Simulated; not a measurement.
Results of a calculation; reference values are marked as such.
All-electron atom: Po31+ in [Kr] 4d10 4f7 (the NIST ground configuration).

Code: a radial shooting solver on a logarithmic mesh with Libxc functionals. Model: Dirac Kohn-Sham, LB94 model potential, spin-unpolarised, spherical densities, finite nucleus; open shells fill j = l - 1/2 first; Fermi nuclear charge, rms radius 5.5628 fm.

Energy parts (eV):
part                   energy
kinetic             698120.83
electron-nucleus  -1447393.02
Hartree             167115.37
(The LB94 potential has no energy functional, so no total or exchange-correlation energy is given.)

Orbitals (lengths in bohr, moments of r in powers of bohr):
orbital  occ.  eigenvalue (eV)       <r^4>  small-component weight
1s1/2       2        -94418.27   3.121e-07                1.03e-01
2s1/2       2        -17932.61  0.00004416                2.40e-02
2p1/2       2        -17301.75  0.00002580                2.41e-02
2p3/2       4        -14826.48  0.00004289                2.11e-02
3s1/2       2        -5170.025    0.001566                8.13e-03
3p1/2       2        -4880.532    0.001346                8.10e-03
3p3/2       4        -4321.857    0.001940                7.22e-03
3d3/2       4        -3843.463    0.001257                7.10e-03
3d5/2       6        -3725.191    0.001400                6.87e-03
4s1/2       2        -1954.719     0.02988                3.03e-03
4p1/2       2        -1827.342     0.03034                2.95e-03
4p3/2       4        -1676.269     0.04133                2.63e-03
4d3/2       4        -1467.743     0.04197                2.47e-03
4d5/2       6        -1437.838     0.04563                2.39e-03
4f5/2       6        -1173.023     0.04102                2.13e-03
4f7/2       1        -1164.959     0.04250                2.10e-03

The highest occupied level is 4f7/2 at -1165.0 eV. The electron density at the nucleus is 3.214e+06 e/bohr^3. For comparison, the ionisation energy in NIST's Atomic Spectra Database is 1180 eV (theoretical). In exact Kohn-Sham theory the highest level is minus the ionisation energy; the functional's error, spin-orbit coupling or QED terms that a run lacks, the filling of open shells and the uncertainty of a tabulated value can all part the two.

Beside tabulated values, note that spin-unpolarised runs miss the spin-polarisation part of the exchange energy of open shells.

Timing: the run behind this took 0.1 s on one thread (processor not recorded).
